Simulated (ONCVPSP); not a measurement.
Th ONCV: all-electron and pseudo phase curves

- Element: thorium
- Generator: ONCVPSP 4.0.1
- Type: optimised norm-conserving Vanderbilt (ONCV)
- Functional: PBE
- Relativity: scalar-relativistic
- Frozen core: [Xe] 4f14 5d10
- Valence charge: 12
- Reference configuration: 6s2 6p6 6d2.5 7s1.5
- Partial waves: 6s+7s: rc 2.90 bohr, ncon 3, nbas 6, qcut 4.3 1/bohr, 2 projectors; 6p: rc 2.00 bohr, ncon 5, nbas 8, qcut 4.1 1/bohr, 2 projectors, debl 1.7 Ha; 6d: rc 3.55 bohr, ncon 4, nbas 9, qcut 5.2 1/bohr, 2 projectors, debl 1.7 Ha; f scattering state at 0.23 Ha: rc 3.35 bohr, ncon 4, nbas 7, qcut 3.1 1/bohr, 2 projectors, debl 4 Ha
- Local potential: polynomial inside 1.40 bohr (lpopt 5, dvloc0 1 Ha)
- Core correction: none

In the f channel the program set the typed energies aside and used -0.121, 3.879 Ha.

The phase is arctan(r·R′/R) of the radial function R(r), unwrapped; energies in Ha, scanned from -3 to 5 Ha. A pole is an energy at which the radial function vanishes at the test radius. The pseudo phase is shifted by a multiple of π to meet the all-electron one at the reference energy, and phase errors are pseudo minus all-electron; the curves can meet again beyond the range given. Levels narrower than the energy grid can be missing from the lists of poles. Where the grid stepped over a known ghost or core level, its pole and its step of π were put in at the level’s energy.

Task: For each channel, where are the poles, and over which energies does the pseudopotential scatter like the atom?

Result:

```json
{"channel": "s", "radius (bohr)": "2.94", "reference energy (Ha)": "-0.15", "poles, all-electron": "-1.62, 1.52", "poles, pseudo": "-2.13, -1.62, 1.48, 4.62", "unbroken range about the reference energy with phases within 0.05 rad": "-2.1 to 2.4", "phase error 1 Ha above the reference energy (rad)": "-0.002"}
{"channel": "p", "radius (bohr)": "2.03", "reference energy (Ha)": "-0.84", "poles, all-electron": "0.65", "poles, pseudo": "0.65, 2.64", "unbroken range about the reference energy with phases within 0.05 rad": "below 2.4", "phase error 1 Ha above the reference energy (rad)": "-0.000"}
{"channel": "d", "radius (bohr)": "3.60", "reference energy (Ha)": "-0.10", "poles, all-electron": "0.15, 2.13", "poles, pseudo": "0.15, 2.13, 3.37", "unbroken range about the reference energy with phases within 0.05 rad": "below 2.8", "phase error 1 Ha above the reference energy (rad)": "-0.011"}
{"channel": "f", "radius (bohr)": "3.39", "reference energy (Ha)": "-0.12", "poles, all-electron": "-0.08, 1.51, 4.09", "poles, pseudo": "-0.07, 2.85, 4.12", "unbroken range about the reference energy with phases within 0.05 rad": "-0.1 to 0.0", "phase error 1 Ha above the reference energy (rad)": "+1.525"}
```

Note: ghosts flagged at negative energy: s at -57.8 eV; GHOST(+) flagged for p at 71.5 eV, d at 93.5 eV. A true bound ghost makes a file unfit for plane-wave use.

Phases in the f channel:

```csv
E (Ha),all-electron,pseudo
-2.98,1.438,1.439
-2.76,1.432,1.434
-2.54,1.426,1.428
-2.32,1.418,1.421
-2.10,1.410,1.413
-1.88,1.400,1.405
-1.66,1.388,1.394
-1.44,1.374,1.381
-1.22,1.355,1.365
-1.00,1.330,1.345
-0.78,1.294,1.316
-0.56,1.235,1.270
-0.34,1.087,1.156
-0.12,-1.288,-1.288
0.10,-1.941,-1.821
0.32,-2.350,-1.960
0.54,-3.448,-2.144
0.76,-4.244,-2.516
0.98,-4.496,-3.282
1.20,-4.612,-3.974
1.42,-4.687,-4.286
1.64,-4.748,-4.436
1.86,-4.812,-4.522
2.08,-4.904,-4.579
2.30,-5.104,-4.622
2.52,-6.002,-4.657
2.74,-7.334,-4.691
2.96,-7.608,-4.738
3.18,-7.708,-4.903
3.40,-7.762,-7.661
3.62,-7.798,-7.789
3.84,-7.826,-7.826
4.06,-7.850,-7.849
4.28,-7.873,-7.866
4.50,-7.898,-7.882
4.72,-7.926,-7.898
4.94,-7.965,-7.914
```

Timing: the ONCVPSP run behind this took 6.9 s (wall time) on one thread (processor not recorded).
